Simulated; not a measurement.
Values are calculated unless marked as measured or tabulated.
Ba2+, 54 electrons, occupied as [Kr] 4d8 5s2 5p6 4f2 (not the ground configuration).

Level of theory: Dirac Kohn-Sham, BLYP, spin-unpolarised, spherical densities, finite nucleus; open shells fill j = l - 1/2 first; Fermi nuclear charge, rms radius 4.8378 fm (a radial shooting solver on a logarithmic mesh with Libxc functionals).

Energy parts (hartree):
| part | energy |
|---|---|
| total | -8132.3891 |
| kinetic | 8681.8645 |
| electron-nucleus | -19737.5361 |
| Hartree | 3121.2476 |
| exchange-correlation | -197.9650 |

Orbitals (lengths in bohr, moments of r in powers of bohr; <r^-3> diverges for s and p1/2; r(90%) holds 90 % of the orbital's charge):
| orbital | occ. | eigenvalue (hartree) | r(90%) | <r^-3> |
|---|---|---|---|---|
| 1s1/2 | 2 | -1369.240 | 0.0461 | - |
| 2s1/2 | 2 | -217.1925 | 0.170 | - |
| 2p1/2 | 2 | -204.6818 | 0.151 | - |
| 2p3/2 | 4 | -190.6444 | 0.159 | 6298 |
| 3s1/2 | 2 | -46.48411 | 0.428 | - |
| 3p1/2 | 2 | -41.23296 | 0.423 | - |
| 3p3/2 | 4 | -38.51454 | 0.439 | 1250 |
| 3d3/2 | 4 | -29.30502 | 0.414 | 203.4 |
| 3d5/2 | 6 | -28.72428 | 0.419 | 186.2 |
| 4s1/2 | 2 | -9.67637 | 0.964 | - |
| 4p1/2 | 2 | -7.75810 | 1.01 | - |
| 4p3/2 | 4 | -7.18248 | 1.05 | 265.6 |
| 4d3/2 | 4 | -4.04078 | 1.18 | 35.46 |
| 4d5/2 | 4 | -3.94144 | 1.19 | 32.20 |
| 4f5/2 | 2 | -0.51790 | 2.17 | 3.247 |
| 4f7/2 | 0 | -0.50930 | 2.20 | 3.162 |
| 5s1/2 | 2 | -1.74912 | 2.30 | - |
| 5p1/2 | 2 | -1.23335 | 2.63 | - |
| 5p3/2 | 4 | -1.14970 | 2.74 | 38.29 |
| 5d3/2 | 0 | -0.49468 | 4.15 | 2.658 |
| 5d5/2 | 0 | -0.48737 | 4.20 | 2.397 |
| 6s1/2 | 0 | -0.47128 | 5.49 | - |
| 6p1/2 | 0 | -0.35544 | 6.46 | - |
| 6p3/2 | 0 | -0.34206 | 6.66 | 6.255 |

The highest occupied level is 4f5/2 at -14.093 eV. The density falls to 0.001 e/bohr^3 at r = 3.76 bohr.

Time and hardware: the calculation behind this took 0.15 s (wall time) on one thread (processor not recorded).
